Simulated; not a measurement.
`C[SiH]([SiH3])[SbH2]` + `S[CH2][GeH2][Cl]` → `C[SiH](Cl)[SbH2]` + `[SiH3][GeH2][CH2]S`  (redistribution)

Program: an electronic-structure code. Geometries: PBE0-D4/def2-TZVP. ΔE: electronic, gas phase. CCSD(T)/CBS adds triple-zeta CCSD(T) − MP2 to the extrapolated MP2 energy (def2 sets, frozen cores). Functionals use def2-TZVPP. B3LYP here is the variant with VWN-RPA as its local correlation; programs differ in this. HSE06 is defined as in plane-wave codes. def2 core potentials past Kr. For Ge, Sb outer-core shells are correlated without core-valence functions, which leaves a few kJ/mol of doubt a bond. Scalar relativity is left out up to krypton. One conformer a species, not always the lowest.

```csv
level,ΔE (kcal/mol),difference from CCSD(T)/CBS
B97M-V,-6.3,1.5
PBE0-D4,-6.6,1.2
B3LYP-D4,-7.2,0.6
r2SCANh-D4,-7.4,0.4
HSE06-D4,-6.6,1.2
CAM-B3LYP-D4,-7.6,0.2
ωB97X-V,-7.1,0.7
ωB97M-V,-8.3,-0.5
B2PLYP,-7.5,0.3
r2SCAN,-7.4,0.4
B3LYP,-7.4,0.4
CAM-B3LYP,-7.7,0.1
RPA@PBE/def2-TZVPP,-6.9,0.9
HF/def2-SVP,-5.0,2.8
CCSD(T)/def2-TZVPP,-7.0,0.8
CCSD/CBS(def2),-8.0,-0.2
CCSD(T)/CBS,-7.8,0
```

Largest T1 diagnostic among the species: 0.013.

Leaving LDA and LC-ωPBE aside and taking each functional with its dispersion term where it has one, the values, not all of them listed here, spread over 2.0 kcal/mol, from ωB97M-V to revPBE-D4. LDA lies −0.8 kcal/mol from PBE without D4. At CCSD(T), def2-SVP lies +2.7 kcal/mol from the extrapolated value and def2-TZVPP +0.8 kcal/mol.

CCSD(T)/CBS has its own doubt, a few kJ/mol and more with outer-core shells, so smaller differences from it don't rank the levels.

Wall times of runs on species here (9 to 13 atoms): revPBE-D4/def2-TZVPP single point (4 runs), 1.8 to 3.5 s each; CAM-B3LYP-D4/def2-TZVPP single point (4 runs), 3.6 to 7 s each; B97M-V/def2-TZVPP single point (4 runs), 6 to 17 s each; PBE0-D4/def2-TZVP vibrational analysis (4 runs), 79 s to 5.2 min each. They ran on 4 threads of Arm Neoverse V1 (where recorded). Some hosts were shared with other jobs. The program was a development build.
